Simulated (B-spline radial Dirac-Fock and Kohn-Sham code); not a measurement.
## Elastic and transport cross sections of radium for electrons

These are calculated numbers from a B-spline atomic structure program; the model is relativistic (Dirac) partial waves in the static field of the Dirac-Fock atom with Furness-McCarthy exchange, without polarisation or absorption potentials. σ_tr1 and σ_tr2 weight the cross section with 1 − P₁ and 1 − P₂ of cos θ; "backward" is the share scattered beyond 90°.

```csv
energy (eV),σ (a₀²),σ_tr1 (a₀²),σ_tr2 (a₀²),σ/σ_tr1,backward (%)
30000,2.29,0.0381,0.0710,60.2,0.41
34700,2.09,0.0307,0.0584,68.2,0.35
50000,1.66,0.0178,0.0355,93.5,0.23
57000,1.53,0.0146,0.0296,105,0.20
95900,1.11,0.00667,0.0143,167,0.11
100000,1.09,0.00626,0.0135,173,0.10
107000,1.04,0.00566,0.0122,185,0.093
109000,1.03,0.00550,0.0119,188,0.091
118000,0.987,0.00488,0.0107,202,0.082
132000,?,?,?,?,?
157000,0.842,0.00318,0.00713,265,0.057
200000,0.744,0.00222,0.00507,335,0.042
300000,0.619,0.00122,0.00286,509,0.024
```

Question: Fill in the row for 132 keV.

Answer: σ = 0.926 a₀², σ_tr1 = 0.00413 a₀², σ_tr2 = 0.00911 a₀², σ/σ_tr1 = 224, backward 0.071 %. The ratio σ/σ_tr1 is roughly the number of elastic collisions that randomise the direction.
